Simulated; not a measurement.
A set of 12 reactions (group exchange), with CCSD(T)/CBS values in kJ/mol:

| reaction | ΔE |
| --- | --- |
| `N=CC[SiH2][SiH3]` + `CO[SiH2]F` → `CO[SiH](F)[SiH3]` + `N=CC[SiH3]` | 11.5 |
| `C[Si](C)(F)BF` + `C=C(N)N` → `C[Si](C)(N)F` + `C=C(N)BF` | -174.4 |
| `F[Si](F)(F)[SiH](Cl)Cl` + `CCS` → `F[Si](F)(F)S` + `CC[SiH](Cl)Cl` | -133.2 |
| `FB(F)[Si](Cl)(Cl)Cl` + SiH₄ → `FB(F)[SiH3]` + `Cl[SiH](Cl)Cl` | -4.5 |
| `C#CCC(=O)O` + `F[SiH3]` → `O=C(O)C[SiH2]F` + `C#C` | -37.9 |
| `O[SiH2][BH][GeH3]` + `[SiH3][SiH3]` → `[SiH3][SiH2][BH][GeH3]` + `O[SiH3]` | -12.6 |
| `C[O][GeH]([Cl])[O][SiH3]` + `B1C[SiH2][SiH2]1` → `[SiH3]C1B[SiH2][SiH2]1` + `C[O][GeH]([OH])[Cl]` | 84.2 |
| `[CH3][Ge]([F])([F])[AlH2]` + `CSSC` → `C[S][Ge]([CH3])([F])[F]` + `C[S][AlH2]` | -157.5 |
| `CC(Br)BS` + `[CH3][AlH][Br]` → `[CH3][AlH][BH]S` + `CC(Br)Br` | 264.6 |
| `[SiH3][GeH2][SiH2][GeH2][SiH3]` + `ClBCl` → `[SiH3][GeH2][B](Cl)Cl` + `[SiH3][GeH2][SiH3]` | 32.1 |
| `OC(=S)N[SiH3]` + `FCO[SiH3]` → `FCO[SiH2][SiH3]` + `NC(O)=S` | 61.5 |
| `CB1C=C1CF` + `C#N` → `N#CCF` + `CB1C=C1` | 15.6 |

Calculated with an electronic-structure code (gas phase, PBE0-D4/def2-TZVP geometries, no zero-point term in ΔE). CCSD(T)/CBS is the MP2 limit (def2-TZVPP, def2-QZVPP) plus CCSD(T) − MP2 in def2-TZVPP, frozen cores. This one scheme is used for every species. Functionals use def2-TZVPP. B3LYP here is the variant with VWN-RPA as its local correlation; programs differ in this. For Br, Ge outer-core shells are correlated without core-valence functions, which leaves a few kJ/mol of doubt a bond. Scalar relativity is left out up to krypton. One conformer a species, not always the lowest.

**Question.** Give the mean, mean absolute and largest difference (level minus CCSD(T)/CBS, kJ/mol) for: PBE-D4, r2SCAN-D4, PBE0-D4, B3LYP-D4, B2PLYP, PBE0, B3LYP, HF/def2-TZVPP, MP2/def2-TZVPP, CCSD/def2-TZVPP, SCS-MP2/def2-QZVPP, HF/CBS(def2), MP2/CBS(def2), CCSD/CBS(def2). (Best estimate.)

**Answer.** Computed: 
```
             level  mean  mean absolute  largest
            PBE-D4   0.8           10.2    -22.9
         r2SCAN-D4  -0.3            2.5    -11.5
           PBE0-D4   0.8            6.4    -17.7
          B3LYP-D4   2.6            4.9     10.3
            B2PLYP   0.9            2.8      6.5
              PBE0   0.1            7.0    -18.4
             B3LYP   1.6            7.1     13.3
     HF/def2-TZVPP   3.3            8.1     22.7
    MP2/def2-TZVPP  -0.3            4.9    -12.7
   CCSD/def2-TZVPP   0.3            2.0     -6.7
SCS-MP2/def2-QZVPP   0.9            3.2     10.9
      HF/CBS(def2)   3.6            8.1     24.8
     MP2/CBS(def2)  -0.1            4.3      9.5
    CCSD/CBS(def2)   0.5            1.1      3.3
```

The largest T1 diagnostic in the set is 0.016, for `NC(O)=S` (customary mark 0.02).

CCSD(T)/CBS is a level of theory with its own doubt, and the functionals carry their triple-zeta basis error, so these figures describe this set and don't rank the functionals.

Wall-clock times of runs on species here (3 to 17 atoms): PBE-D4/def2-TZVPP single point (48 runs), 0.35 to 11 s each on 2 to 4 threads, plus one NVIDIA H100 GPU for 6 of the runs; B3LYP-D4/def2-TZVPP single point (48 runs), 0.35 to 28 s each on 2 to 4 threads, plus one NVIDIA H100 GPU for 6 of the runs; MP2/def2-QZVPP single point (41 runs), 3.6 to 77 s each on 2 to 4 threads, plus one NVIDIA H100 GPU for 7 of the runs; PBE0-D4/def2-TZVP vibrational analysis (35 runs), 3.6 s to 9.3 min each on 2 to 4 threads, plus one NVIDIA H100 GPU for 2 of the runs. They ran on various AMD EPYC, Arm Neoverse and Intel Xeon processors (where recorded). Some hosts and some GPUs were shared, so the times are rough. The program was a development build.
